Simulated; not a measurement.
C2H8FNSi2, SMILES [C@H](/N=C\[SiH3])([SiH3])F.

The structure is a stationary point at B3LYP-D3(BJ)/def2-SVP. The structure was generated by enumeration; whether it is a known compound was not checked. Other conformers were not sampled.

Two levels are set side by side: PBE/def2-SVPD and PBE0/def2-SVPD. Energy differences of separate SCF runs at the same geometry; the states with an electron removed or added have multiplicity 2 and 2. Differences are taken from unrounded values.

```json
[
 {"quantity": "vertical ionisation energy (eV)", "PBE0": "9.52"},
 {"quantity": "vertical singlet–triplet gap (eV)", "PBE0": "3.61"}
]
```

Problem. What does PBE give, and how far is it from PBE0? (Estimate from the structure and the level; the computed values follow.)

Solution. 
```csv
quantity,PBE,PBE minus PBE0
vertical ionisation energy (eV),9.25,-0.27
vertical singlet–triplet gap (eV),3.55,-0.06
```
